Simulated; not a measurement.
The numbers below are computed, except where a source is named.
Polarisability of the seaborgium ion Sg+, [Rn] 5f14 6d3 7s2, at imaginary frequency. Code: a radial shooting solver on a logarithmic mesh with Libxc functionals. Model: scalar-relativistic Kohn-Sham, LB94 model potential, spin-polarised, spherical densities, finite nucleus; open shells are filled with parallel spins first (spin-orbit coupling, left out, can overturn this in heavy ions); Fermi nuclear charge, rms radius 5.97 fm (estimated from 0.836 A^(1/3) + 0.57 fm). Response by self-consistent Sternheimer equations with the Hartree and adiabatic LDA kernel, the relativistic mass of each level held fixed and spin-orbit coupling left out.

| w (hartree) | alpha1(iw) (bohr^3) |
|---|---|
| 0.00266 | 30.93 |
| 0.0143 | 30.89 |
| 0.0360 | 30.63 |
| 0.0697 | 29.85 |
| 0.118 | 28.08 |
| 0.186 | 24.93 |
| 0.280 | 20.52 |
| 0.413 | 15.58 |
| 0.605 | 11.03 |
| 0.892 | 7.365 |
| 1.35 | 4.649 |
| 2.12 | 2.718 |
| 3.59 | 1.398 |
| 6.94 | 0.5576 |
| 17.5 | 0.1275 |

Static values: alpha1 = 30.93 bohr^3 (4.584 angstrom^3; uncoupled 58.20). C6 = 321.9, triple-dipole C9 = 6821 atomic units. One-pole (London) frequency 4 C6 / (3 alpha1^2) = 0.448 hartree, against 0.647 for minus the highest occupied eigenvalue.

Run time: the calculation behind this took 2.8 s (wall time) on one thread (processor not recorded).
